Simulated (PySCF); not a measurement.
C₂H₆F₂Si, SMILES C[Si](C)(F)F.

Coordinates come from a B3LYP-D3(BJ)/def2-SVP optimisation.

Two levels are set side by side: PBE/def2-TZVP (PySCF) and PBE0/def2-TZVP (PySCF). Same geometry, gas phase. Differences are taken from unrounded values.

| quantity | PBE0 |
|---|---|
| orbital gap (eV) | 9.91 |
| highest occupied level (eV) | -9.04 |
| lowest empty level (eV) | 0.87 |
| dipole moment (D) | 2.54 |
| mean polarisability (bohr³) | 46.7 |

**Question.** What does PBE give, and how far is it from PBE0? (An estimate is asked for; the answer gives what the named calculation found.)

**Answer.** 
```csv
quantity,PBE,PBE minus PBE0
orbital gap (eV),7.69,-2.22
highest occupied level (eV),-7.61,1.43
lowest empty level (eV),0.08,-0.78
dipole moment (D),2.43,-0.12
mean polarisability (bohr³),48.8,2.0
```

PBE's occupied levels lie high since its potential decays too fast outside the molecule; exact exchange lowers them and widens the gap. Loosely held outer electrons make PBE densities more polarisable. Differences between two approximate levels are no errors against the true value.

Rough cost on one machine, each run with all the roots and properties that it gave: PBE0 against PBE within a factor of 2.
